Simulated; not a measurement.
Q: Neutral roentgenium, 111 electrons, occupied as [Rn] 5f14 6d10 7s1 (a chosen configuration; the ground configuration is not known). Calculated with a radial shooting solver on a logarithmic mesh with Libxc functionals: scalar-relativistic Kohn-Sham, PBE, spin-unpolarised, spherical densities, finite nucleus; Fermi nuclear charge, rms radius 6.05 fm (estimated from 0.836 A^(1/3) + 0.57 fm). Some entries of the table are withheld. Estimate them.

orbital,occ.,eigenvalue (hartree),<r> (bohr),<1/r> (bohr^-1)
1s,2,-6889.774,0.009982,182.7
2s,2,-1396.001,0.04190,43.15
2p,6,-1055.895,0.04205,30.99
3s,2,-372.9273,0.1093,15.41
3p,6,(1),0.1187,12.12
3d,10,-225.7574,0.1095,10.92
4s,2,-105.6959,0.2332,6.739
4p,6,-76.28482,0.2612,5.502
4d,10,-54.85448,0.2697,4.924
4f,14,-34.80417,0.2564,4.566
5s,2,-26.92888,0.4614,3.186
5p,6,-17.17881,0.5331,2.612
5d,10,-9.42123,0.6026,2.227
6s,2,-4.62374,(2),1.436
5f,14,-2.31982,0.7299,1.779
6p,6,-2.06205,1.199,1.096
7s,1,-0.30575,2.575,0.4939
6d,10,-0.23395,1.860,0.7032

A: 
(1) 3p eigenvalue (hartree): -282.0652
(2) 6s <r> (bohr): 0.9508

Cost: the calculation behind this took 3.8 s of wall time on one thread (processor not recorded).
